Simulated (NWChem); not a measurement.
```json
[
 {"": "A", "SMILES": "[SnH2]([OH])[Br]", "formula": "SnH3OBr", "geometry optimised at": "PBE0/def2-SVP"},
 {"": "B", "SMILES": "[OH][Sb]([OH])[Br]", "formula": "SbH2O2Br", "geometry optimised at": "PBE-D3(BJ)/def2-SVP"},
 {"": "C", "SMILES": "OB(P)C", "formula": "CH6BOP", "geometry optimised at": "PBE0/def2-SVP"},
 {"": "D", "SMILES": "[Te](OC)Cl", "formula": "CH3ClOTe", "geometry optimised at": "PBE0/def2-SVP"}
]
```

Problem. Rank by dipole moment, lowest first, as NWChem gives it at MN15-L/def2-SVP; def2 core potentials past Kr. Flexible species stand in one conformer each, which need not be the lowest.

Solution. B (1.13 D), A (1.77 D), D (2.24 D), C (2.64 D)
